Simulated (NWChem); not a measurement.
System: C2H8BFO; SMILES of its parts CB(C)F.O

Here is an NWChem input.

```
start job
memory heap 200 mb stack 900 mb global 1100 mb
geometry units angstroms noautoz
  B      0.006949     0.227766     0.128917
  F     -0.007437    -0.224401     1.441789
  C      1.407429     0.807164    -0.356691
  H      2.265423     0.184687    -0.047819
  H      1.560992     1.795424     0.108715
  H      1.460037     0.953370    -1.446756
  C     -1.355879     0.889613    -0.358531
  H     -2.249905     0.319364    -0.050976
  H     -1.398178     1.038951    -1.448624
  H     -1.450935     1.885174     0.106937
  O     -0.040603    -1.381931    -0.686762
  H     -0.824131    -1.818420    -0.322732
  H      0.712822    -1.865637    -0.318788
end
basis spherical
  * library sto-3g
end
dft
  xc xpbe96 cpbe96
  iterations 150
  mulliken
end
task dft energy
```

Parts of the log:

```
             Northwest Computational Chemistry Package (NWChem) 7.3.0
             --------------------------------------------------------

 C1  symmetry detected

                             Geometry "geometry" -> ""
                             -------------------------

 Output coordinates in angstroms (scale by  1.889725989 to convert to a.u.)

  No.       Tag          Charge          X              Y              Z
 ---- ---------------- ---------- -------------- -------------- --------------
    1 B                    5.0000     0.21849173    -0.00131657     0.10322606
    2 F                    9.0000    -0.13602296     0.00029450     1.44583977
    3 C                    6.0000     0.79424533    -1.38662934    -0.42807208
    4 H                    1.0000     0.21710905    -2.25992990    -0.07694092
    5 H                    1.0000     1.81750442    -1.51672926    -0.03710276
    6 H                    1.0000     0.86104319    -1.43419546    -1.52609804
    7 C                    6.0000     0.80953525     1.37786663    -0.42730993
    8 H                    1.0000     0.24203518     2.25733834    -0.07584206
    9 H                    1.0000     0.87716019     1.42525557    -1.52529670
   10 H                    1.0000     1.83407004     1.49648944    -0.03603650
   11 O                    8.0000    -1.44755840     0.00815610    -0.59168767
   12 H                    1.0000    -1.87487318     0.78034094    -0.19408325
   13 H                    1.0000    -1.88451720    -0.75730981    -0.19149454

 Effective nuclear repulsion energy (a.u.)     185.6958024688

  pbe96 is a nonlocal functional; adding pw91lda local functional.

                                 NWChem DFT Module
                                 -----------------

 Summary of "ao basis" -> "ao basis" (spherical)
 ------------------------------------------------------------------------------
       Tag                 Description            Shells   Functions and Types
 ---------------- ------------------------------  ------  ---------------------
 B                           sto-3g                  3        5   2s1p
 F                           sto-3g                  3        5   2s1p
 C                           sto-3g                  3        5   2s1p
 H                           sto-3g                  1        1   1s
 O                           sto-3g                  3        5   2s1p

            General Information
            -------------------
          SCF calculation type: DFT
          Wavefunction type:  closed shell.
          No. of atoms     :    13
          No. of electrons :    42
           Alpha electrons :    21
            Beta electrons :    21
          Charge           :     0
          Spin multiplicity:     1
          Use of symmetry is: off; symmetry adaption is: off
          Maximum number of iterations: 150
          AO basis - number of functions:    33
                     number of shells:    23
          Convergence on energy requested:  1.00D-06
          Convergence on density requested:  1.00D-05
          Convergence on gradient requested:  5.00D-04

              XC Information
              --------------
          PerdewBurkeErnzerhof Exchange Functional  1.000
            Perdew 1991 LDA Correlation Functional  1.000 local
           PerdewBurkeErnz. Correlation Functional  1.000 non-local

             Grid Information
             ----------------
          Grid used for XC integration:  medium
          Radial quadrature: Mura-Knowles
          Angular quadrature: Lebedev.
          Tag              B.-S. Rad. Rad. Pts. Rad. Cut. Ang. Pts.
          ---              ---------- --------- --------- ---------
          B                   0.85       49           7.0       434
          F                   0.50       49           9.0       434
          C                   0.70       49          10.0       434
          H                   0.35       45          11.0       434
          O                   0.60       49          10.0       434
          Grid pruning is: on
          Number of quadrature shells:   605
          Spatial weights used:  Erf1

      Superposition of Atomic Density Guess
      -------------------------------------

 Sum of atomic energies:        -274.02614948

      Non-variational initial energy
      ------------------------------

 Total energy =    -274.593382
 1-e energy   =    -749.555687
 2-e energy   =     289.266503
 HOMO         =      -0.172373
 LUMO         =       0.389898

     ---------------------------------------------
      Total Density - Mulliken Population Analysis
     ---------------------------------------------

    Atom       Charge   Shell Charges
 -----------   ------   -------------------------------------------------------
    1 B    5     4.34   1.99  0.99  1.36
    2 F    9     9.52   2.00  1.93  5.60
    3 C    6     6.36   1.99  1.34  3.02
    4 H    1     0.95   0.95
    5 H    1     0.95   0.95
    6 H    1     0.95   0.95
    7 C    6     6.36   1.99  1.34  3.02
    8 H    1     0.95   0.95
    9 H    1     0.95   0.95
   10 H    1     0.95   0.95
   11 O    8     8.44   2.00  1.79  4.65
   12 H    1     0.64   0.64
   13 H    1     0.64   0.64

[...]
```

Level: PBE/STO-3G. Geometry: optimised at PBE0/def2-SVP. No frequency run checked for a minimum.
